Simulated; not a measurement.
Input (wB97X/def2-TZVPD):

Input:
```yaml
crystal:
  periodic: [false, false, false]
  atoms:
    - {symbol: Y, position_ang: [-0.05165255, 0.09391166, 0.22549220]}
    - {symbol: F, position_ang: [-1.59608398, -1.15803817, -0.28261149]}
    - {symbol: F, position_ang: [0.09623841, 1.67458215, -1.07467136]}
    - {symbol: F, position_ang: [1.72367328, -0.92349452, 0.38014998]}
basis:
  gaussian:
    orbitals: def2-TZVPD
hamiltonian:
  xc: {name: wB97X}
total_charge: -1
magnetization: {spin_polarized: true, initial_magnetization: 1}
```

Output:

```
WARN dft: RAYON_NUM_THREADS=1 ignored (pool sized by the plan → 1); use --threads N
Functional definition: wB97X
integrals: 0.10 GiB planned
955 factors; their error is unknown
integrals: 0.13 GiB planned
252 factors; integrals over basis functions are off by at most 2.5e-5 eV
mean field: 1.06 GiB planned
mean field evaluation 1: about -9201.7975 eV, gradient 1.6e1 eV
mean field evaluation 2: about -9201.9122 eV, gradient 2.4e1 eV
mean field evaluation 4: about -9203.5753 eV, gradient 8.4e-1 eV
mean field evaluation 8: about -9203.6430 eV, gradient 2.8e-2 eV
mean field evaluation 16: about -9203.6430 eV, gradient 1.6e-4 eV
mean field -9203.64303355 eV, -338.2276430296 hartree, gradient 1.4e-5 eV, S^2 0.750360; 0 other end points of the search recorded, 0 dependent functions left out
reference -9203.64302470 eV, -338.2276427044 hartree; 20, 19 occupied and 140, 141 virtual orbitals, 955 factors
Total energy: -9203.64302470 eV, -338.2276427044 hartree
```
